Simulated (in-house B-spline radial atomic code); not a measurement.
Ionisation energies along the 65-electron series, configuration [Kr] 4d10 4f14 5s2 5p3, as differences of self-consistent energies. Dirac energy differences include first-order Breit, QED and recoil terms. NIST's values go from ground level to ground level; the uncertainty of those that are theory runs from under 0.1 % in few-electron ions to several per cent in heavy many-electron ones. Computed with a radial B-spline atomic code at the basis-set limit: Dirac-Hartree-Fock, average of the configuration, finite nuclei.

For ions that NIST doesn't list, the configuration is carried over from the isoelectronic series.

| ion | configuration after | ionisation energy (eV) | IE/(q+1)² (eV) | Breit and QED recoil part (eV) | tabulated value (eV) | computed minus tabulated (eV) |
| --- | --- | --- | --- | --- | --- | --- |
| Lr38+ | [Kr] 4d10 4f14 5s2 5p2 | 1448.1 | 0.95207 | -2.0999 | 1410 | 38.1 |
| Rf39+ | [Kr] 4d10 4f14 5s2 5p2 | 1511.7 | 0.94482 | -2.2241 | - | - |
| Db40+ | [Kr] 4d10 4f14 5s2 5p2 | 1576.7 | 0.93797 | -2.3536 | - | - |
| Sg41+ | [Kr] 4d10 4f14 5s2 5p2 | 1643.2 | 0.93151 | -2.4889 | - | - |
| Bh42+ | [Kr] 4d10 4f14 5s2 5p2 | 1711.1 | 0.9254 | -2.6299 | - | - |
| Hs43+ | [Kr] 4d10 4f14 5s2 5p2 | 1780.4 | 0.91963 | -2.777 | - | - |
| Mt44+ | [Kr] 4d10 4f14 5s2 5p2 | 1851.2 | 0.91418 | -2.9304 | - | - |
| Ds45+ | [Kr] 4d10 4f14 5s2 5p2 | 1923.5 | 0.90903 | -3.0903 | - | - |
| Rg46+ | [Kr] 4d10 4f14 5s2 5p2 | 1997.3 | 0.90417 | -3.2568 | - | - |
| Cn47+ | [Kr] 4d10 4f14 5s2 5p2 | 2072.6 | 0.89958 | -3.4302 | - | - |
| Fl49+ | [Kr] 4d10 4f14 5s2 5p2 | 2227.9 | 0.89118 | -3.798 | - | - |
| Mc50+ | [Kr] 4d10 4f14 5s2 5p2 | 2308.0 | 0.88734 | -3.9928 | - | - |
| Lv51+ | [Kr] 4d10 4f14 5s2 5p2 | 2389.6 | 0.88374 | -4.1951 | - | - |
| Ts52+ | [Kr] 4d10 4f14 5s2 5p2 | 2472.9 | 0.88035 | -4.4051 | - | - |
| Og53+ | [Kr] 4d10 4f14 5s2 5p2 | 2557.9 | 0.87718 | -4.6229 | - | - |

Where a p, d or f electron is removed, the computed value is a mean over both j, so it misses the tabulated one by a part of the spin-orbit splitting; averaging over terms and missing correlation add to the gap, relatively most at low charge.

Timing: 30 timed runs behind this took 0.6 to 1.7 s of wall time each (median 1 s), on one thread (processor not recorded).
